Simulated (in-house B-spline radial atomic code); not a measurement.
Whole-atom quantities along the 99-electron series, configuration 1s2 2s2 2p6 3s2 3p6 3d10 4s2 4p6 4d10 4f14 5s2 5p6 5d10 5f5/2(6) 5f7/2(7) 6s2 6p6. Breit and QED terms are first order and not part of the total energy; the density at the nucleus is averaged over the nuclear charge. Computed with an all-electron radial atomic-structure program (B-spline basis): Dirac-Hartree-Fock, jj configuration that fills j = l - 1/2 first, finite nuclei.

```csv
ion,Z,E/Z² (Eh),Σ<r²> (bohr²),n(0)/Z³ (bohr⁻³),Lamb diamagnetic shielding (ppm),repulsion over attraction,Breit energy (eV),self-energy (eV),vacuum polarisation (eV)
Md2+,101,-3.5087,51.371,11.039,16655.2,0.1328,1405.12,1402.92,-384.8
No3+,102,?,?,?,?,?,?,?,?
Lr4+,103,-3.554,42.954,12.263,17305.5,0.13045,1513.41,1539.33,-437.3
Rf5+,104,?,?,?,?,?,?,?,?
Db6+,105,-3.6001,37.168,13.726,17983.9,0.12792,1629.06,1689.86,-497.76
Sg7+,106,-3.6235,34.839,14.538,18334.6,0.12661,1689.79,1771.17,-531.27
Bh8+,107,-3.6471,32.782,15.407,18693.6,0.12526,1752.56,1856.94,-567.21
Hs9+,108,-3.671,30.945,16.371,19062,0.12389,1817.49,1946.36,-605.96
```

(1) Fill in the row of No3+.

(2) Fill in the row of Rf5+.

(3) With what power of Z does the column «Σ<r²> (bohr²)» change over this range?

Results:

(1) E/Z² (Eh): -3.5313; Σ<r²> (bohr²): 46.689; n(0)/Z³ (bohr⁻³): 11.66; Lamb diamagnetic shielding (ppm): 16977.6; repulsion over attraction: 0.13165; Breit energy (eV): 1458.42; self-energy (eV): 1469.51; vacuum polarisation (eV): -410.3.

(2) E/Z² (Eh): -3.5769; Σ<r²> (bohr²): 39.837; n(0)/Z³ (bohr⁻³): 12.969; Lamb diamagnetic shielding (ppm): 17641.1; repulsion over attraction: 0.1292; Breit energy (eV): 1570.29; self-energy (eV): 1612.69; vacuum polarisation (eV): -466.49.

(3) A fit of the logarithm of its size against log Z from Z = 101 to 108 has slope -7.48. Unscreened non-relativistic hydrogenic orbitals would give -2.

Run times: 8 timed runs behind this took 1.2 to 2 s of wall time each (median 1.5 s), on one thread (processor not recorded).
